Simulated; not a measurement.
Reactions of C₃H₆FN (`CCC(=N)F`).

Computed with an electronic-structure code on PBE0-D4/def2-TZVP structures; ΔE is electronic, products minus reactants. CCSD(T)/CBS adds triple-zeta CCSD(T) − MP2 to the extrapolated MP2 energy (def2 sets, frozen cores). This one scheme is used for every species. Functionals use def2-TZVPP. B3LYP here is the variant with VWN-RPA as its local correlation; programs differ in this. Each species was taken in one conformer, which may not be the lowest.

```
                                               reaction  CCSD(T)/CBS(def2) (kJ/mol)
                    `CCC(=N)F` + NH₃ → `CCC(=N)N` + H–F                         -20
                                  `CCC(=N)F` → `C=CNCF`                          66
    `CCC(=N)F` + `C[SiH2]O` → `C[SiH2]OC(=N)F` + ethane                          24
                    `CCC(=N)F` + CH₄ → `CCC(C)=N` + H–F                           0
                                `CCC(=N)F` → `CC(F)C=N`                           ?
                              `CCC(=N)F` → `C/C=C(\N)F`                           ?
              `CCC(=N)F` + `C=N` → `C=NC(=N)F` + ethane                          13
                  `CCC(=N)F` + `NBN` → `CCNBN` + `N=CF`                          62
                      `CCC(=N)F` + H₂ → `CC(=N)F` + CH₄                         -62
`CCC(=N)F` + `CO[SiH](O)F` → `CO[SiH](F)OC` + `CC(=N)F`                           ?
```

**Question.** Fill in the missing values. (An estimate is asked.)

**Answer.** The program gave: `CCC(=N)F` → `CC(F)C=N`: +46.7 kJ/mol; `CCC(=N)F` → `C/C=C(\N)F`: +44.6 kJ/mol; `CCC(=N)F` + `CO[SiH](O)F` → `CO[SiH](F)OC` + `CC(=N)F`: +63.1 kJ/mol.

Largest T1 diagnostic: 0.014, for `C=NC(=N)F`.

Wall-clock times of runs on species here (2 to 14 atoms): PBE0-D4/def2-TZVPP single point (21 runs), 0.05 to 4.2 s each on 2 to 4 threads, plus one NVIDIA H100 GPU for one of the runs; PBE0-D4/def2-TZVP vibrational analysis (16 runs), 0.15 s to 3.5 min each on 2 to 4 threads. They ran on various AMD EPYC, Arm Neoverse and Intel Xeon processors (where recorded). Some hosts and some GPUs were shared, and the program was a development build.
